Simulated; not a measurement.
Reaction (redistribution): `C[O][Y]([NH2])[O]C` + `C[O][Zn][O]C` → `C[O][Y]([O]C)[O]C` + `C[O][Zn][NH2]`

Gas-phase electronic energies from the program, PBE0-D4/def2-TZVP geometries. CCSD(T)/CBS is the MP2 limit (def2-TZVPP, def2-QZVPP) plus CCSD(T) − MP2 in def2-TZVPP, frozen cores. DFT in def2-TZVPP. Elements past krypton have def2 core potentials. For Y outer-core shells are correlated without core-valence functions, which leaves a few kJ/mol of doubt a bond. Scalar relativity is left out up to krypton. Each species was taken in one conformer, which may not be the lowest.

```json
{"level": "PBE-D4", "ΔE (kJ/mol)": "-68.5"}
{"level": "PBE", "ΔE (kJ/mol)": "-68.7"}
{"level": "MP2/def2-TZVPP", "ΔE (kJ/mol)": "-72.3"}
{"level": "SCS-MP2/def2-TZVPP", "ΔE (kJ/mol)": "-69.6"}
{"level": "CCSD/def2-TZVPP", "ΔE (kJ/mol)": "-67.4"}
{"level": "HF/CBS(def2)", "ΔE (kJ/mol)": "-62.4"}
{"level": "MP2/CBS(def2)", "ΔE (kJ/mol)": "-71.6"}
{"level": "CCSD/CBS(def2)", "ΔE (kJ/mol)": "-66.7"}
```

Question: What does CCSD(T)/CBS give? (An estimate is asked.)

Answer: The calculation gave: -67.4 kJ/mol. The listed levels differ from it by -1.1, -1.3, -4.9, -2.2, 0.0, 5.0, -4.2, 0.7 kJ/mol.

Largest T1 diagnostic among the species: 0.017.

In def2-TZVPP, CCSD(T) changes the Hartree–Fock value by −5.1 kJ/mol (the triples alone add −0.7 kJ/mol) and MP2 changes it by −9.2 kJ/mol.

CCSD(T)/CBS has its own doubt, a few kJ/mol and more with outer-core shells, so smaller differences from it don't rank the levels.

Wall times of runs on species here (9 to 16 atoms): PBE-D4/def2-TZVPP single point (4 runs), 0.8 to 3.3 s each on 2 to 4 threads, plus one NVIDIA H100 GPU for 2 of the runs; PBE0-D4/def2-TZVP vibrational analysis (3 runs), 45 s to 3.1 min each on 2 to 4 threads, plus one NVIDIA H100 GPU for one of the runs. They ran on various AMD EPYC and Arm Neoverse processors. The hosts and some GPUs were shared, and the program was a development build.
